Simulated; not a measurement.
**Nudged elastic band run: F3H5OSi2**

input.yaml

```yaml
crystal:
  periodic: [false, false, false]
  atoms:
    - { symbol: Si, position_ang: [0.343277, 0.006306, -0.010346] }
    - { symbol: H, position_ang: [0.472116, -0.713291, 1.252162] }
    - { symbol: F, position_ang: [1.825065, 0.175991, -0.621716] }
    - { symbol: F, position_ang: [-0.20553, 1.518578, 0.120329] }
    - { symbol: F, position_ang: [-0.471316, -0.780705, -1.158731] }
    - { symbol: O, position_ang: [-2.083619, -0.145679, 0.954079] }
    - { symbol: Si, position_ang: [-3.251766, -1.10681, 0.202666] }
    - { symbol: H, position_ang: [-2.677528, -2.472846, 0.15595] }
    - { symbol: H, position_ang: [-4.500197, -1.10466, 1.020092] }
    - { symbol: H, position_ang: [-3.57662, -0.609378, -1.163084] }
    - { symbol: H, position_ang: [-2.266584, 0.799694, 1.035897] }
basis:
  gaussian: { orbitals: def2-SVP }
hamiltonian:
  xc: b3lyp
  dispersion: d4
neb:
  order_check: false
  images: 9
  f_tol: 0.03
  max_iterations: 60
  final_atoms:
    - { symbol: Si, position_ang: [-0.36167467, -0.0085074, -0.59779092] }
    - { symbol: H, position_ang: [0.03409995, 0.5437475, 2.54953249] }
    - { symbol: F, position_ang: [0.80681376, -0.54930009, 0.35251039] }
    - { symbol: F, position_ang: [-0.25689566, 1.58402102, -0.64799151] }
    - { symbol: F, position_ang: [-0.08342781, -0.56698157, -2.07174364] }
    - { symbol: O, position_ang: [-1.80197785, -0.47494154, -0.06381091] }
    - { symbol: Si, position_ang: [-3.24583743, -1.31876573, -0.11972884] }
    - { symbol: H, position_ang: [-2.96164383, -2.76136867, -0.34803281] }
    - { symbol: H, position_ang: [-3.93209979, -1.12229894, 1.18201911] }
    - { symbol: H, position_ang: [-4.07962732, -0.78099787, -1.22819068] }
    - { symbol: H, position_ang: [-0.51043134, 1.02259328, 2.78052534] }
  initial_path:
    images:
      - { positions_ang: [[0.343277, 0.006306, -0.010346], [0.472116, -0.713291, 1.252162], [1.825065, 0.175991, -0.621716], [-0.20553, 1.518578, 0.120329], [-0.471316, -0.780705, -1.158731], [-2.083619, -0.145679, 0.954079], [-3.251766, -1.10681, 0.202666], [-2.677528, -2.472846, 0.15595], [-4.500197, -1.10466, 1.020092], [-3.57662, -0.609378, -1.163084], [-2.266584, 0.799694, 1.035897]] }
      - { positions_ang: [[0.27161804, 0.01343415, -0.01339301], [0.3822344, -0.56649141, 1.35850982], [1.7545488, 0.15851717, -0.61451231], [-0.32626637, 1.47982024, -0.00846008], [-0.5250199, -0.87834143, -1.0380863], [-2.04288029, -0.11976008, 0.89068276], [-3.22318493, -1.07573202, 0.15730229], [-2.65799692, -2.43053953, 0.04620902], [-4.43554909, -1.10719045, 1.00754237], [-3.58917834, -0.54540515, -1.17296061], [-2.00102741, 0.63888852, 1.17446404]] }
      - { positions_ang: [[0.19995909, 0.02056229, -0.01644001], [0.2923528, -0.41969182, 1.46485764], [1.6840326, 0.14104334, -0.60730862], [-0.44700273, 1.44106248, -0.13724916], [-0.5787238, -0.97597785, -0.91744161], [-2.00214158, -0.09384117, 0.82728653], [-3.19460385, -1.04465403, 0.11193857], [-2.63846585, -2.38823307, -0.06353196], [-4.37090117, -1.1097209, 0.99499275], [-3.60173669, -0.48143231, -1.18283721], [-1.73547081, 0.47808304, 1.31303108]] }
      - { positions_ang: [[0.12830013, 0.02769044, -0.01948702], [0.20247121, -0.27289223, 1.57120547], [1.6135164, 0.12356951, -0.60010493], [-0.5677391, 1.40230472, -0.26603824], [-0.6324277, -1.07361428, -0.79679691], [-1.96140287, -0.06792225, 0.76389029], [-3.16602278, -1.01357605, 0.06657486], [-2.61893477, -2.3459266, -0.17327294], [-4.30625326, -1.11225135, 0.98244312], [-3.61429503, -0.41745946, -1.19271382], [-1.46991422, 0.31727756, 1.45159812]] }
      - { positions_ang: [[0.05664117, 0.03481858, -0.02253403], [0.11258961, -0.12609264, 1.67755329], [1.5430002, 0.10609568, -0.59290123], [-0.68847547, 1.36354696, -0.39482732], [-0.6861316, -1.17125071, -0.67615221], [-1.92066416, -0.04200333, 0.70049405], [-3.1374417, -0.98249806, 0.02121114], [-2.5994037, -2.30362014, -0.28301392], [-4.24160535, -1.1147818, 0.9698935], [-3.62685338, -0.35348661, -1.20259042], [-1.20435762, 0.15647208, 1.59016516]] }
      - { positions_ang: [[-0.01501778, 0.04194673, -0.02558104], [0.02270801, 0.02070695, 1.78390111], [1.472484, 0.08862185, -0.58569754], [-0.80921183, 1.3247892, -0.5236164], [-0.7398355, -1.26888713, -0.55550751], [-1.87992545, -0.01608442, 0.63709782], [-3.10886063, -0.95142008, -0.02415257], [-2.57987262, -2.26131367, -0.39275491], [-4.17695743, -1.11731225, 0.95734387], [-3.63941172, -0.28951376, -1.21246703], [-0.93880103, -0.0043334, 1.7287322]] }
      - { positions_ang: [[-0.08434916, 0.0318559, -0.14002301], [0.0249864, 0.12531506, 1.93702738], [1.33934995, -0.03896254, -0.39805596], [-0.6987486, 1.37663556, -0.54849143], [-0.60855397, -1.12850602, -0.85875474], [-1.86433593, -0.10785584, 0.49691607], [-3.13625599, -1.02488921, -0.04326782], [-2.65622687, -2.36132467, -0.38381049], [-4.1279859, -1.11830959, 1.00227892], [-3.72745484, -0.38781059, -1.21561176], [-0.85312709, 0.20105193, 1.93909083]] }
      - { positions_ang: [[-0.15368054, 0.02176508, -0.25446499], [0.02726479, 0.22992317, 2.09015366], [1.2062159, -0.16654693, -0.21041437], [-0.58828536, 1.42848193, -0.57336645], [-0.47727243, -0.98812491, -1.16200197], [-1.84874641, -0.19962727, 0.35673432], [-3.16365135, -1.09835834, -0.06238308], [-2.73258111, -2.46133567, -0.37486607], [-4.07901438, -1.11930693, 1.04721397], [-3.81549796, -0.48610741, -1.21875649], [-0.76745315, 0.40643727, 2.14944946]] }
      - { positions_ang: [[-0.22301192, 0.01167425, -0.36890697], [0.02954317, 0.33453128, 2.24327994], [1.07308186, -0.29413131, -0.02277278], [-0.47782213, 1.48032829, -0.59824147], [-0.34599089, -0.84774379, -1.46524919], [-1.83315689, -0.29139869, 0.21655258], [-3.19104671, -1.17182747, -0.08149833], [-2.80893535, -2.56134667, -0.36592165], [-4.03004285, -1.12030427, 1.09214901], [-3.90354108, -0.58440423, -1.22190122], [-0.68177922, 0.6118226, 2.35980809]] }
      - { positions_ang: [[-0.2923433, 0.00158343, -0.48334895], [0.03182156, 0.43913939, 2.39640621], [0.93994781, -0.4217157, 0.1648688], [-0.3673589, 1.53217466, -0.62311649], [-0.21470935, -0.70736268, -1.76849642], [-1.81756737, -0.38317011, 0.07637083], [-3.21844207, -1.2452966, -0.10061359], [-2.88528959, -2.66135767, -0.35697723], [-3.98107132, -1.1213016, 1.13708406], [-3.9915842, -0.68270105, -1.22504595], [-0.59610528, 0.81720794, 2.57016672]] }
      - { positions_ang: [[-0.36167467, -0.0085074, -0.59779092], [0.03409995, 0.5437475, 2.54953249], [0.80681376, -0.54930009, 0.35251039], [-0.25689566, 1.58402102, -0.64799151], [-0.08342781, -0.56698157, -2.07174364], [-1.80197785, -0.47494154, -0.06381091], [-3.24583743, -1.31876573, -0.11972884], [-2.96164383, -2.76136867, -0.34803281], [-3.93209979, -1.12229894, 1.18201911], [-4.07962732, -0.78099787, -1.22819068], [-0.51043134, 1.02259328, 2.78052534]] }
```

Launched with:

```bash
$ dft run input.yaml --threads 4 --pin off --max-ram 5120MiB --backend cpu --events-out ev --progress --plain --runs-dir out
```

Output, in part (warnings, iteration lines, the closing report on the highest movable image, with atoms numbered from 0):

```
NEB end point (image 0): max|allowed force component| = 2.217e-2 eV/Å (the criterion of neb.relax_end_points is 1.000e-2)
NEB end point (image 10): max|allowed force component| = 1.990e-2 eV/Å (the criterion of neb.relax_end_points is 1.000e-2)
NEB iter   1: max|band force component| = 1.662e1 eV/Å  barrier→ = 4.9294 eV  barrier← = 5.6910 eV  Δτ_max = 0.2000 Å  (276 SCF iters)
NEB iter   2: max|band force component| = 9.671e0 eV/Å  barrier→ = 2.4014 eV  barrier← = 3.1630 eV  Δτ_max = 0.2000 Å  (256 SCF iters)
NEB iter   3: max|band force component| = 3.533e0 eV/Å  barrier→ = 1.7841 eV  barrier← = 2.5457 eV  Δτ_max = 0.1981 Å  (245 SCF iters)
NEB iter   4: max|band force component| = 9.837e-1 eV/Å  barrier→ = 1.6609 eV  barrier← = 2.4225 eV  Δτ_max = 0.2000 Å  (247 SCF iters)
NEB iter   5: max|band force component| = 1.894e0 eV/Å  barrier→ = 1.5371 eV  barrier← = 2.2987 eV  Δτ_max = 0.1009 Å  (239 SCF iters)
NEB iter   6: max|band force component| = 6.527e-1 eV/Å  barrier→ = 1.5218 eV  barrier← = 2.2834 eV  Δτ_max = 0.2000 Å  (236 SCF iters)
NEB iter   7: max|band force component| = 1.663e0 eV/Å  barrier→ = 1.6004 eV  barrier← = 2.3620 eV  Δτ_max = 0.1005 Å  (233 SCF iters)
NEB iter   8: max|band force component| = 1.017e0 eV/Å  barrier→ = 1.5597 eV  barrier← = 2.3213 eV  Δτ_max = 0.1000 Å  (227 SCF iters)
NEB iter   9: max|band force component| = 3.419e-1 eV/Å  barrier→ = 1.5039 eV  barrier← = 2.2655 eV  CI = image 5  Δτ_max = 0.2000 Å  (227 SCF iters)
NEB iter  10: max|band force component| = 4.363e-1 eV/Å  barrier→ = 1.4873 eV  barrier← = 2.2489 eV  CI = image 5  Δτ_max = 0.1000 Å  (225 SCF iters)
NEB iter  11: max|band force component| = 2.447e-1 eV/Å  barrier→ = 1.4851 eV  barrier← = 2.2467 eV  CI = image 5  Δτ_max = 0.1000 Å  (219 SCF iters)
NEB iter  12: max|band force component| = 2.322e-1 eV/Å  barrier→ = 1.4720 eV  barrier← = 2.2336 eV  CI = image 5  Δτ_max = 0.0895 Å  (217 SCF iters)
NEB iter  13: max|band force component| = 1.582e-1 eV/Å  barrier→ = 1.4553 eV  barrier← = 2.2169 eV  CI = image 5  Δτ_max = 0.1009 Å  (217 SCF iters)
NEB iter  14: max|band force component| = 1.843e-1 eV/Å  barrier→ = 1.4393 eV  barrier← = 2.2009 eV  CI = image 5  Δτ_max = 0.0502 Å  (221 SCF iters)
NEB iter  15: max|band force component| = 1.367e-1 eV/Å  barrier→ = 1.4315 eV  barrier← = 2.1931 eV  CI = image 5  Δτ_max = 0.0502 Å  (226 SCF iters)
NEB iter  16: max|band force component| = 9.323e-2 eV/Å  barrier→ = 1.4250 eV  barrier← = 2.1866 eV  CI = image 5  Δτ_max = 0.0502 Å  (223 SCF iters)
NEB iter  17: max|band force component| = 8.599e-2 eV/Å  barrier→ = 1.4196 eV  barrier← = 2.1812 eV  CI = image 5  Δτ_max = 0.0501 Å  (221 SCF iters)
NEB iter  18: max|band force component| = 9.531e-2 eV/Å  barrier→ = 1.4149 eV  barrier← = 2.1765 eV  CI = image 5  Δτ_max = 0.0250 Å  (217 SCF iters)
NEB iter  19: max|band force component| = 7.080e-2 eV/Å  barrier→ = 1.4129 eV  barrier← = 2.1745 eV  CI = image 5  Δτ_max = 0.0250 Å  (219 SCF iters)
NEB iter  20: max|band force component| = 6.082e-2 eV/Å  barrier→ = 1.4111 eV  barrier← = 2.1727 eV  CI = image 5  Δτ_max = 0.0251 Å  (225 SCF iters)
NEB iter  21: max|band force component| = 7.025e-2 eV/Å  barrier→ = 1.4095 eV  barrier← = 2.1711 eV  CI = image 5  Δτ_max = 0.0125 Å  (221 SCF iters)
NEB iter  22: max|band force component| = 6.206e-2 eV/Å  barrier→ = 1.4087 eV  barrier← = 2.1703 eV  CI = image 5  Δτ_max = 0.0125 Å  (221 SCF iters)
NEB iter  23: max|band force component| = 3.630e-2 eV/Å  barrier→ = 1.4080 eV  barrier← = 2.1696 eV  CI = image 5  Δτ_max = 0.0125 Å  (216 SCF iters)
NEB iter  24: max|band force component| = 3.104e-2 eV/Å  barrier→ = 1.4073 eV  barrier← = 2.1689 eV  CI = image 5  Δτ_max = 0.0125 Å  (205 SCF iters)
NEB iter  25: max|band force component| = 3.276e-2 eV/Å  barrier→ = 1.4067 eV  barrier← = 2.1683 eV  CI = image 5  Δτ_max = 0.0125 Å  (215 SCF iters)
NEB iter  26: max|band force component| = 3.294e-2 eV/Å  barrier→ = 1.4062 eV  barrier← = 2.1678 eV  CI = image 5  Δτ_max = 0.0125 Å  (212 SCF iters)
NEB iter  27: max|band force component| = 3.341e-2 eV/Å  barrier→ = 1.4057 eV  barrier← = 2.1673 eV  CI = image 5  Δτ_max = 0.0125 Å  (221 SCF iters)
NEB iter  28: max|band force component| = 3.310e-2 eV/Å  barrier→ = 1.4053 eV  barrier← = 2.1669 eV  CI = image 5  Δτ_max = 0.0125 Å  (218 SCF iters)
NEB iter  29: max|band force component| = 3.220e-2 eV/Å  barrier→ = 1.4049 eV  barrier← = 2.1665 eV  CI = image 5  Δτ_max = 0.0125 Å  (214 SCF iters)
NEB iter  30: max|band force component| = 3.299e-2 eV/Å  barrier→ = 1.4046 eV  barrier← = 2.1662 eV  CI = image 5  Δτ_max = 0.0125 Å  (220 SCF iters)
NEB iter  31: max|band force component| = 3.257e-2 eV/Å  barrier→ = 1.4044 eV  barrier← = 2.1660 eV  CI = image 5  Δτ_max = 0.0250 Å  (218 SCF iters)
NEB iter  32: max|band force component| = 3.055e-2 eV/Å  barrier→ = 1.4041 eV  barrier← = 2.1657 eV  CI = image 5  Δτ_max = 0.0250 Å  (221 SCF iters)
NEB iter  33: max|band force component| = 2.684e-2 eV/Å  barrier→ = 1.4040 eV  barrier← = 2.1656 eV  CI = image 5  Δτ_max = 0.0000 Å  (447 SCF iters)
Total energy: -26027.14720160 eV, -956.4800178248 hartree
Atom 0 at    -0.179416     0.129687    -0.072772 Å, force    -0.003075     0.007877    -0.002381 eV/Å
Atom 1 at    -0.179188     0.695787     1.511862 Å, force     0.004277    -0.007416     0.002064 eV/Å
Atom 2 at     1.155309    -0.722409     0.233875 Å, force    -0.006357     0.000887     0.005263 eV/Å
Atom 3 at     0.009283     1.637265    -0.612627 Å, force     0.005065     0.002193    -0.006497 eV/Å
Atom 4 at    -0.601674    -0.586597    -1.484701 Å, force    -0.000717     0.002178    -0.000581 eV/Å
Atom 5 at    -1.745626    -0.347226     0.655600 Å, force     0.004668    -0.006933     0.005126 eV/Å
Atom 6 at    -3.143647    -1.202949     0.103906 Å, force     0.002581    -0.005009     0.002091 eV/Å
Atom 7 at    -2.728929    -2.574573    -0.270406 Å, force    -0.000314    -0.000167    -0.001455 eV/Å
Atom 8 at    -4.064219    -1.212094     1.267589 Å, force    -0.000938     0.002160    -0.000718 eV/Å
Atom 9 at    -3.719787    -0.460201    -1.040530 Å, force    -0.000118     0.000806     0.001326 eV/Å
Atom 10 at    -1.194806     0.210511     1.495503 Å, force    -0.005072     0.003425    -0.004240 eV/Å
Dipole moment:    -0.778336    -0.227815     0.396311 e Å
```

The run converged. Neighbouring images differ by up to 1.8 eV, so the band resolves the path poorly. A vibrational analysis at the climbing image gives one clearly imaginary mode, 1332i cm⁻¹: a first-order saddle point. The orbitals stay closed-shell, which can raise the energy where a bond breaks towards radicals; this wasn't checked here.

Final band (atoms are numbered from 1 in the order of the input):

```
image  path coordinate (Å)  energy (kJ/mol)  Si1–H2 (Å)  O6–H11 (Å)  Si1–O6 (Å)
    0                 0.00              0.0        1.46        0.97        2.62
    1                 0.81              2.7        1.46        0.97        2.59
    2                 1.63             11.0        1.46        0.96        2.57
    3                 2.44             36.6        1.47        0.96        2.37
    4                 3.25             63.8        1.50        0.97        2.00
    5                 4.07            135.5        1.68        1.15        1.79
    6                 5.03            -38.9        2.41        1.94        1.63
    7                 5.99            -72.1        3.18        2.68        1.61
    8                 6.94            -73.4        3.22        3.42        1.61
    9                 7.90            -73.6        3.48        4.11        1.61
   10                 8.86            -73.5        3.22        3.46        1.61
```

Time of the run: 8.3 min on 4 threads of Arm Neoverse V1, with other jobs on the host, peak memory 0.3 GiB.
